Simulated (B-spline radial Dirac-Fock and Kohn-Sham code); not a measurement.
Binding energies of Md⁷⁰⁺

System: mendelevium as Md⁷⁰⁺, [Ar] 3d10 4s2 4p1; nuclear rms radius 5.8921 fm (A = 258).

The run's input, task.json:

```json
{"items": [{
  "Z": 101,
  "q": 70,
  "cfg": [[1, 0, 2], [2, 0, 2], [2, 1, 6], [3, 0, 2], [3, 1, 6], [3, 2, 10], [4, 0, 2], [4, 1, 1]],
  "A": 258,
  "rrms": 5.8921,
  "do": ["binding"]
}]}
```

Command: `python xray_run.py task.json out`

Model: Dirac-Fock (average of configuration) total-energy differences with a finite nucleus, the Breit interaction including its frequency dependence, and self-energy and vacuum-polarisation corrections. Program: a B-spline atomic structure program. The model has no electron correlation. Energies are counted from the vacuum level.

All terms are in eV, carry their sign (relaxation lowers the binding energy) and add up to the binding energy; ⟨r⟩ is the mean radius of the orbital in the initial state.

```csv
subshell,−ε (Koopmans),relaxation,Gaunt,retardation,QED,binding energy,⟨r⟩ (bohr)
1s,151440.3,-65.67,-738.14,70.89,-359.28,150348.1,0.012
2s,33298.8,-23.58,-96.84,7.98,-63.77,33122.6,0.049
2p1/2,32368.5,-29.38,-159.89,13.60,-8.44,32184.4,0.039
2p3/2,26175.2,-22.24,-96.28,24.03,-9.21,26071.5,0.050
3s,11951.1,-4.32,-22.85,2.21,-15.54,11910.6,0.125
3p1/2,11536.3,-5.40,-36.00,2.69,-2.64,11495.0,0.117
3p3/2,9998.3,-3.74,-21.70,5.62,-2.83,9975.7,0.136
3d3/2,9393.0,-5.45,-16.77,1.81,0.81,9373.4,0.116
3d5/2,9097.0,-4.76,-12.34,1.98,0.12,9082.0,0.122
4s,5862.8,-0.45,-8.20,0.94,-5.36,5849.7,0.248
4p,5337.4,-0.40,-9.21,1.85,-0.99,5328.6,0.269
```

For the deepest level, K (1s), the Breit terms make up -0.444 % of the binding energy, QED -0.239 % and orbital relaxation -0.044 %.

Spin-orbit splittings: 2p 6112.9 eV, 3p 1519.3 eV, 3d 291.4 eV.

Going to the tabulated ground configuration of the next ion removes an electron from N2,3 (4p), computed at 5328.6 eV. NIST lists 5680 ± 60 eV as the ionisation energy of this species (theoretical), +351.36 eV from the computed value. Where a p, d or f shell is open in either ion the computed value averages over both j values and all terms, while the table refers to the lowest levels; that difference holds spin-orbit splitting (largest in heavy or highly charged ions), term energies where several electrons share open shells, and correlation, and it can reach 10 % or more.
